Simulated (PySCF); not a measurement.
Isomers of C3H12AlAs, one conformer each; single-point electronic energies without zero-point terms and without any empirical dispersion term.

Level: PBE0/pcSseg-1 in PySCF, non-relativistic, each on one gas-phase PBE0-D3(BJ)/def2-SVP geometry that isn't relaxed in the solvent. The solvent is an IEF-PCM continuum (Bondi radii, 1.10 Å for H, scaled by 1.2). Only the electrostatic response of the medium enters. Spin–orbit coupling is left out although an atom past zinc is present.

| isomer | relative energy, gas (kcal/mol) | dipole (D) |
| --- | --- | --- |
| `C[CH2][Al@@H-]([CH3])[AsH3+]` | 0.0 | 3.37 |
| `[AsH3+][AlH2-][CH2]CC` | 8.1 | 3.56 |

How do the relative energies look in chloroform (ε = 4.711)?

| isomer | relative energy, solvent (kcal/mol) | E(solvent) − E(gas) (kcal/mol) | dipole in solvent (D) |
| --- | --- | --- | --- |
| `C[CH2][Al@@H-]([CH3])[AsH3+]` | 0.0 | -4.0 | 4.22 |
| `[AsH3+][AlH2-][CH2]CC` | 7.5 | -4.6 | 4.51 |

The order is unchanged. Conformers: `[CH3:1][CH2:2][Al@@H-:3]([CH3:4])[AsH3+:5]` with C1–C2–Al3–C4 -163°; `[CH3:1][CH2:2][CH2:3][AlH2-:4][AsH3+:5]` with C1–C2–C3–Al4 -61°, C2–C3–Al4–As5 83°. `[AsH3+][AlH2-][CH2]CC` gains most from the continuum, and it has the largest gas-phase dipole. The gains span 0.6 kcal/mol, the gas-phase energies 8.1 kcal/mol.

Run times: 4 timed runs behind this (PBE0/pcSseg-1 NMR shielding; inputs of 17 atoms) took 23 to 60 s of wall time each, on one thread of Arm Neoverse N1 or Arm Neoverse V2. The hosts were shared with other jobs, which can slow a run.
